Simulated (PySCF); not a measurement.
How ionic is MSr along the halogens?

r²SCAN in PySCF with def2-SVP on every atom (core potentials on Sr, I, At), for the lowest determinant that a PBE0 search found; no spin–orbit coupling. A negative dipole means M(+)Sr(−).

| M | state (unpaired electrons) | Re (Å) | μ (D) |
| --- | --- | --- | --- |
| F | doublet (σ ↑) | 2.094 | 3.33 |
| Cl | doublet (σ ↑) | 2.598 | 4.65 |
| Br | doublet (σ ↑) | 2.767 | 4.95 |
| I | doublet (σ ↑) | 3.001 | 5.39 |
| At | doublet (σ ↑) | 3.091 | 5.28 |

Problem. Give the ionic character |μ|/(e·Re) of each, with 1 e·Å = 4.803 D, and the positive end.

Solution. SrF 33 % (Sr positive), SrCl 37 % (Sr positive), SrBr 37 % (Sr positive), SrI 37 % (Sr positive), SrAt 36 % (Sr positive). Lone pairs and polarisation enter μ too, so this number is only a rough measure of charge transfer.

These are scalar-relativistic numbers at best; spin–orbit coupling would shift them, the dissociation energy most. States were picked by a PBE0 search and need not be the measured ground states.
